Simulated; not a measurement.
# Energy profile

The step: CH₆Si ([CH3][SiH3]) + C₃H₆O (CC(C)=O) → C₄H₁₂OSi (CC(C)(C)O[SiH3]); bonds formed: Si1–O6, C2–C7; bonds broken: Si1–C2 (atoms numbered as in the saddle structure below).

```xyz
18
angstrom
Si -1.7264 -0.2993 0.8011
C 0.3183 -0.4997 1.2304
H -2.4520 0.9605 1.1289
H -2.3336 -1.4030 0.0047
H -1.8539 -0.9506 2.1710
O -1.1847 0.5324 -0.7801
C 0.0879 0.3176 -0.6377
C 0.9318 1.5522 -0.4763
C 0.6723 -0.8007 -1.4576
H 1.3504 -0.3761 0.9016
H 0.2358 0.0879 2.1496
H 0.2089 -1.5653 1.4495
H 0.5470 2.1778 0.3281
H 1.9895 1.3412 -0.3198
H 0.8160 2.1130 -1.4097
H 0.5980 -0.4754 -2.5008
H 1.7174 -1.0056 -1.2276
H 0.0771 -1.7072 -1.3552
```

Electronic energies by CCSD(T) at an estimated basis limit (MP2 extrapolated from triple and quadruple zeta, plus CCSD(T) − MP2 in triple zeta), on PBE0-D4/def2-TZVP structures; C4H12OSi, singlet; no counterpoise correction. Computed with an electronic-structure code (basis: def2-TZVPP and def2-QZVPP); correlated methods freeze the cores. Extrapolation: Hartree–Fock as exp(−7.88 √X), correlation as X^−2.97.

Problem. Give the profile in kJ/mol, counted from the separated reactants. (To be estimated.)

Solution. Computed:
```tsv
point	kJ/mol
separated: CH6Si (linked as [CH3][SiH3]; Si1, C2, H3, H4, H5, H10, H11, H12; singlet) + C3H6O (linked as [CH3][C]([CH3])[O]; O6, C7, C8, C9, H13, H14, H15, H16, H17, H18; singlet)	0.0
start structure	-13.6
saddle	226.2
end structure	-129.5
```

No T1 diagnostic of these runs exceeds 0.014.

For scale, one of the runs: CCSD(T)/def2-TZVPP, 365 basis functions, launched by `dft run in.yaml --threads 4 --pin off --events-out ev --progress --plain --max-ram 46080MiB --backend cuda --devices 0, --max-vram 37GiB`. The run took 8.5 s on 4 CPU threads of an AMD EPYC 7R13 and a share of one NVIDIA H100 (shared host), with 0.85 GiB of host memory at its peak.
